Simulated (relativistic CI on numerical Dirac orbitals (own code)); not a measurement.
# Electric-dipole transitions in Ts LXXXIII

Computed by Dirac-Coulomb-Breit CI, orbitals from a KLI potential per configuration, QED by a radiative potential, unscaled Slater integrals (own radial code, finite nucleus).

Configurations in the expansion (outside the closed core [Ar] 3d10): 4s²4p⁵, 4s²4p⁴4d, 4s4p⁶, 4s²4p⁴4f, 4s4p⁵4d, 4s4p⁵4f, 4s²4p³4d4f, 4s4p⁴4d², 4p⁶4d, 4s²4p⁴5s, 4p⁵4d², 4p⁴4d³, 4p⁴4d²4f, 4p⁴4d²5s. Double excitations out of closed p, d and f shells are left out; levels of such configurations are missing from the list, as are those of other unlisted configurations, and high levels can miss mixing partners.

```tsv
λ vac (nm)	Lower	Upper	A (s⁻¹)	E lower (eV)	E upper (eV)
0.58400	4s²4p⁵ ²P°3/2 [1]	4s²4p⁴5s ²P3/2 [143]	1.10e+14	0.00	2123.00
0.78466	4s²4p⁵ ²P°3/2 [1]	4s²4p⁴4d ²P1/2 [107]	1.21e+14	0.00	1580.09
0.78567	4s²4p⁵ ²P°3/2 [1]	4s²4p⁴4d ²P3/2 [106]	7.51e+13	0.00	1578.07
0.78695	4s²4p⁵ ²P°3/2 [1]	4s²4p⁴4d ²D5/2 [105]	7.46e+13	0.00	1575.51
0.82685	4s²4p⁴4d ⁴F9/2 [8]	4s4p⁵4d ²F°7/2 [127]	4.95e+13	521.13	2020.61
0.82704	4s²4p⁴4d ⁴D5/2 [3]	4s4p⁵4d ²D°3/2 [122]	4.71e+13	318.80	1817.92
0.82928	4s²4p⁴4d ²F7/2 [5]	4s4p⁵4d ²F°5/2 [121]	6.42e+13	320.39	1815.48
0.83571	4s²4p⁴4d ²D5/2 [12]	4s4p⁵4d ²P°3/2 [130]	6.19e+13	565.31	2048.89
0.83638	4s²4p⁴4d ²D5/2 [10]	4s4p⁵4d ²D°5/2 [128]	5.37e+13	546.63	2029.02
0.83809	4s²4p⁴4d ²D3/2 [6]	4s4p⁵4d ²D°3/2 [122]	4.01e+13	338.55	1817.92
0.84130	4s²4p⁴4d ²F7/2 [7]	4s4p⁵4d ²D°5/2 [124]	3.75e+13	519.31	1993.03
0.84410	4s²4p⁴4d ²F7/2 [5]	4s4p⁵4d ²F°7/2 [117]	3.62e+13	320.39	1789.22
0.84420	4s²4p⁴4d ⁴D5/2 [3]	4s4p⁵4d ⁴D°5/2 [116]	3.05e+13	318.80	1787.46
0.85022	4s²4p⁴4d ⁴F9/2 [8]	4s4p⁵4d ⁴F°9/2 [123]	3.37e+13	521.13	1979.40
2.1537	4s²4p⁴4d ²F7/2 [5]	4s²4p⁴4f ²G°9/2 [17]	2.45e+12	320.39	896.08
2.1932	4s²4p⁵ ²P°3/2 [1]	4s²4p⁴4d ²D5/2 [12]	6.69e+12	0.00	565.31
2.1977	4s²4p⁴4f ²G°9/2 [17]	4s²4p³4d4f ²H11/2 [72]	5.53e+12	896.08	1460.23
2.2153	4s²4p⁴4f ²G°7/2 [15]	4s²4p³4d4f ²G9/2 [70]	4.68e+12	895.33	1455.00
2.2206	4s²4p⁵ ²P°3/2 [1]	4s²4p⁴4d ²P3/2 [11]	4.79e+12	0.00	558.33
2.2214	4s²4p⁴4f ⁴G°11/2 [20]	4s²4p³4d4f ⁴H13/2 [89]	4.52e+12	959.69	1517.84
```

Terms are leading LS components. Brackets give the number of a level in order of energy, since labels repeat. The list gives strong lines, with weight on those to low levels, without lines whose two gauges differ by over a factor of 2.5, among the lowest 200 of 2349 levels, so that lines to higher ones, which can be the strongest, are missing. Levels whose partners in the same complex of configurations lie outside the list can be far off, and so can their lines. Rates are taken at the computed energies, electric ones in the length gauge.

At this charge energies of transitions that change n are usually good to better than 1 %, and those within a shell (Δn = 0) to a few per cent.

LS names give the leading component of a level, which can be under half, so a name can repeat, a term be missing and a line seem to break the LS rules.

Time and hardware: the calculation behind this took 1.1 s of wall time on one thread of Intel Xeon 6975P-C (Granite Rapids). The host was shared with other jobs, which can slow a run.
